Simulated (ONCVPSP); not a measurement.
**Transferability test, ONCV potential for Ca (Z = 20)**

| Property | Result |
| --- | --- |
| Element | Ca |
| Generator | ONCVPSP 4.0.1 |
| Type | optimised norm-conserving Vanderbilt (ONCV) |
| Functional | PBEsol |
| Relativity | scalar-relativistic |
| Frozen core | [Ne] |
| Valence charge | 10 |
| Reference configuration | 3s2 3p6 4s1 (charge +1) |
| Partial waves | 3s+4s: rc 1.85 bohr, ncon 3, nbas 6, qcut 8.1 1/bohr, 2 projectors; 3p: rc 1.10 bohr, ncon 3, nbas 8, qcut 8.1 1/bohr, 1 projector; d scattering state at 0.05 Ha: rc 1.85 bohr, ncon 4, nbas 9, qcut 5.1 1/bohr, 1 projector; f scattering state at 0.11 Ha: rc 1.85 bohr, ncon 4, nbas 9, qcut 5.9 1/bohr, 3 projectors, debl 2.5 Ha |
| Local potential | polynomial inside 1.00 bohr (lpopt 5, dvloc0 0 Ha) |
| Core correction | polynomial model core, fcfact 0.3 |

In the d channel the program set the typed energies aside and used -0.306 Ha.

Energies are relative to the spin-unpolarised reference configuration 3s2 3p6 4s1; without spin polarisation the order of configurations can differ from experiment.

```tsv
valence configuration	charge	ΔE all-electron (eV)	error AE − PS (meV)
3s2 3p6 4s2	0	-6.305	+0.1
3s2 3p6 4s0	+2	11.682	-0.9
3s2 3p6 4s1.5	+0.5	-3.802	+0.1
3s1 3p6 4s2	+1	47.781	-83
```

Levels in the configuration 3s2 3p6 4s2:

```
level  all-electron (eV)  pseudo (eV)
   3s            -46.958      -46.952
   3p            -27.949      -27.948
   4s             -3.765       -3.765
```

Run time: the ONCVPSP run behind this took 3.8 s of wall time on one thread (processor not recorded).
